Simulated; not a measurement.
`C[NH][AlH][SiH3]` + `[SiH3]S` → `[SiH3][AlH][S][SiH3]` + CH₃NH₂ at 600 K and 1 bar (ligand exchange at the Al–N bond).

Isolated molecules relaxed with PBE0-D4/def2-TZVP; ΔE leaves out vibrations. CBS: MP2 limit from def2 TZ/QZ plus the TZ coupled-cluster correction, frozen cores. Each species was taken in one conformer, which may not be the lowest.

```
               species  CCSD(T)/CBS energy (Eh)  H − E (kJ/mol)  S (J/(mol·K))
    `C[NH][AlH][SiH3]`               -628.67306           293.6          466.8
             `[SiH3]S`               -689.27336           126.3          326.2
`[SiH3][AlH][S][SiH3]`              -1222.20542           229.1          500.6
                CH₃NH₂                -95.75281           199.3          283.8
```

H − E and S are ideal-gas, rigid-rotor, harmonic terms from PBE0-D4/def2-TZVP, for one conformer and one mirror image of each species. 1 Eh = 2625.50 kJ/mol, R = 8.31446 J/(mol·K).

**Question.** By hand: ΔE, ΔH, ΔS and ΔG.

**Answer.** ΔE = (-1222.20542) + (-95.75281) − (-628.67306) − (-689.27336) = -0.01181 Eh = -31.0 kJ/mol. Δ(H − E) = 229.1 + 199.3 − 293.6 − 126.3 = 8.5, so ΔH = -22.5 kJ/mol. ΔS = 500.6 + 283.8 − 466.8 − 326.2 = -8.6 J/(mol·K). ΔG = -22.5 − 600 × (-8.6)/1000 = -17.3 kJ/mol.

**Question.** By hand: the equilibrium constant, and the temperature at which ΔG would vanish if ΔH and ΔS stayed fixed.

**Answer.** log₁₀ K = −ΔG/(RT ln 10) = 1.5. ΔG = 0 at ΔH/ΔS = 2616 K, far beyond where these terms or the molecules hold.

The number of gas molecules stays the same, so ΔS is small and ΔH decides. A doubt of 5 kJ/mol in ΔE shifts log₁₀ K by 0.4 here. Other conformers and mirror images would add mixing entropy, several J/(mol·K) or more a flexible species. Modes under 60 cm⁻¹, often nearly free rotors, make the harmonic entropy too high. These are equilibria of isolated gas molecules and say nothing of rates. Largest T1 diagnostic: 0.013 (customary marks: 0.02 for closed shells, 0.045 for open ones).

Wall times of runs on species here (6 to 12 atoms): PBE0-D4/def2-TZVP relaxation (4 runs), 4.4 to 68 s each; PBE0-D4/def2-TZVP vibrational analysis (4 runs), 25 s to 2.3 min each. They ran on 2 to 4 threads of Arm Neoverse V2 or Intel Xeon Platinum 8375C (where recorded). Some hosts were shared, so the times are rough. The program was a development build.
